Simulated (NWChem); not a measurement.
System: AlH5O3; SMILES of its parts O.[OH][AlH][OH]

```xyz
9

Al     0.2228    -0.0585    -0.4492
H      0.4768    -0.2638    -2.0027
O     -0.1376    -1.4354     0.5460
H      0.2277    -2.3148     0.4545
O      0.8999     1.3262     0.3514
H      1.7568     1.7184     0.1872
O     -1.5617     0.6517     0.0330
H     -1.2581     1.4129     0.5600
H     -1.8142    -0.0448     0.6654
```
Atoms are numbered in this order, from 1.

Results from NWChem. Geometry: optimised at PBE0/def2-SVP. Vzz is the largest principal value of the second derivative of the potential at the nucleus (NWChem prints the opposite sign); η is the asymmetry. Non-relativistic.

### Question
Predict the results for PBE/def2-SVP. Quantities: Vzz Al1 (a.u.); η Al1; Vzz O5 (a.u.); η O5; Vzz O7 (a.u.); η O7.

### Answer
| Item | Value |
|---|---|
| Vzz Al1 (a.u.) | 0.629 |
| η Al1 | 0.19 |
| Vzz O5 (a.u.) | 1.397 |
| η O5 | 0.32 |
| Vzz O7 (a.u.) | -1.383 |
| η O7 | 0.79 |
